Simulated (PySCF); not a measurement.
**Electric field gradients and quadrupole coupling constants**

C5H8OSi.
Structure used (GFN2-xTB), in Å, numbered top down from 1:
```
atom  x, y, z in Å
C1     0.4648    1.8653    0.2970
C2     0.5475    0.5451    0.1405
Si3    2.0437   -0.6130    0.1967
O4     1.1032   -1.9470   -0.0932
C5    -0.2128   -1.6239   -0.2320
C6    -0.5845   -0.3447   -0.1237
C7    -1.9886    0.1449   -0.2542
H8    -0.4718    2.3983    0.2394
H9     1.3397    2.4632    0.4887
H10    2.9858   -0.4718   -0.9075
H11    2.6577   -0.7639    1.5109
H12   -0.8575   -2.4669   -0.4248
H13   -2.0663    0.8615   -1.0714
H14   -2.6639   -0.6840   -0.4504
H15   -2.3014    0.6448    0.6621
```

Field gradients from the PBE0/pcSseg-1 density (PySCF, non-relativistic), principal values in atomic units, ordered |Vxx| ≤ |Vyy| ≤ |Vzz|:

| atom | Vxx | Vyy | Vzz |
| --- | --- | --- | --- |
| O4 | -0.5981 | -0.9755 | 1.5736 |

Task: Find the asymmetry η = (Vxx − Vyy)/Vzz and the couplings χ = eQV/h (234.96 MHz × Q in barn × V in au), with Q(17O) = −0.0256 b.

Result: 
```
atom         environment  nucleus     η  χzz (MHz)  χxx (MHz)  χyy (MHz)
  O4  silyl ether oxygen      17O  0.24      -9.47       3.60       5.87
```

Task: What is Vzz at O4 in SI units (1 au = 9.71736 × 10²¹ V/m²)?

Result: 1.5736 au = 15.292 × 10²¹ V/m².

Task: And the gradient at the other heavy atoms, for which no coupling is worked out here?

Result: 
| atom | environment | Vzz (au) | η |
| --- | --- | --- | --- |
| C1 | terminal =CH2 carbon | 0.291 | 0.40 |
| C2 | fully substituted alkene carbon | 0.329 | 0.54 |
| Si3 | oxygen-bound silicon | 0.666 | 0.09 |
| C5 | vinylic carbon bearing oxygen | -0.388 | 0.18 |
| C6 | fully substituted alkene carbon | -0.153 | 0.98 |
| C7 | allylic carbon | 0.072 | 0.11 |

Were the hydrogens deuterons (Q(2H) = 0.00286 b), χzz would run from 109 kHz (H10 and H11) to 227 kHz (H9).

Isolated species at its GFN2-xTB geometry, gas phase. GFN2-xTB bond lengths can be off by several hundredths of an ångström, more for odd bonds, and the gradients follow them. The basis is small and wasn't made for field gradients, so the couplings can be 20 % off.

Run time: the PBE0/pcSseg-1 NMR shielding run behind this (15 atoms in its input) took 17 s of wall time on one thread of AMD EPYC 9R45, with a peak memory of 0.75 GiB. The host was shared with other jobs, which can slow a run.
